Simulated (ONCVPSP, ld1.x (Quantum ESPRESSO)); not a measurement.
**Pseudopotentials across the periodic table**

Generated with ld1.x 7.5 (TM, RRKJ, ultrasoft, PAW), atompaw 4.2 or ONCVPSP 4.0.1. The cutoff is in Ry: for ld1.x and atompaw files where the sum of valence levels is converged to 10 mRy in a Bessel basis, for ONCV files where the hardest occupied wave has 1 mHa per electron of residual kinetic energy. The error is the largest all-electron minus pseudo excitation energy over each file’s own four to seven test configurations (ionisations up to +4, promotions, holes and added fractions of an electron), all of which were solved. The labels leave out finer settings (local radius, basis sizes, second energies), which also bear on the numbers. Spin-polarised tests are not counted. The rows are a selection from randomly drawn settings: files with unsolved tests, undetermined cutoffs or missed reference levels are left out.

A true bound ghost makes a file unfit for plane-wave use even where its test errors are small: the radial tests pick states by their node count and pass the ghost by.

| element | potential | cutoff (Ry) | largest error (meV) | bound ghosts |
| --- | --- | --- | --- | --- |
| N | ONCV, revPBE, scalar-relativistic, rc 0.75/1.20/1.25 (spd), local smoothed, core correction yes, reference 2s1.75 2p3.25, qcut 10.4/5.6/6.8, projectors 2/1/2 | 321 | +707 | none |
| Fe | ONCV, PBE, scalar-relativistic, rc 1.20/0.85/1.55 (spd), local smoothed, core correction yes, reference 3s2 3p6 3d6 4s2, qcut 11.6/10.3/8.5, projectors 2/2/2 | 95 | +75 | none |
| Se | ONCV, PBE, scalar-relativistic, rc 0.85/0.95/0.70/1.00 (spdf), local smoothed, core correction yes, reference 3s2 3p6 3d10 4s2 4p3.75, qcut 12.6/17.7/26.4/11.3, projectors 3/3/2/2 | 475 | -2.0 | none |
| In | ONCV, PBEsol, scalar-relativistic, rc 1.90/3.15/2.70 (spd), local smoothed, core correction yes, reference 5s2 5p1, qcut 4/2.7/3.8, projectors 1/2/2 | 68 | -310 | s |
| Os | ONCV, PBE, scalar-relativistic, rc 2.10/2.30/2.20 (spd), local smoothed, core correction no, reference 5d6 6s1.5, qcut 2.7/3.7/8, projectors 1/2/1 | 35 | -63 | p |
| Au | PAW, PBE, scalar-relativistic, rc 2.50/2.70/1.85 (spd), local smoothed, core correction yes, reference 5d10 6s0.5 6p0.5 | 35 | -629 | s |
| Ac | ONCV, PBE, scalar-relativistic, rc 3.05/2.65/4.00/3.85 (spdf), local smoothed, core correction yes, reference 6s2 6p6 6d1 7s0.5, qcut 4.2/5.6/3.6/3.1, projectors 2/2/2/2 | 19 | -36 | none |

Q: Fill in the row for Sm: ONCV, PBE, scalar-relativistic, rc 2.00/2.40/3.05 (spd), local smoothed, core correction no, reference 5s2 5p6 5d1 6s2, qcut 5.2/6.6/4.6, projectors 2/1/2.

A: cutoff 21 Ry, largest error +32 meV, bound ghosts: none.

Q: Fill in the row for Te: ONCV, PBE, scalar-relativistic, rc 1.35/1.80/0.90 (spd), local smoothed, core correction yes, reference 4s2 4p6 4d10 5s1.75 5p4.25, qcut 8.1/12.5/9, projectors 2/2/2.

A: cutoff 257 Ry, largest error -479 meV, bound ghosts: none.

Q: Fill in the row for Fm: ONCV, PBE, fully relativistic, rc 2.35/2.25/3.90 (spd), local smoothed, core correction yes, reference 6s2 6p6 6d1 7s0.5, qcut 6.8/5/3.7, projectors 2/2/2.

A: cutoff 25 Ry, largest error -702 meV, bound ghosts: none.

Run times: 10 timed runs behind this took 2.7 to 8.7 s of wall time each (median 5.5 s), on one thread (processor not recorded).
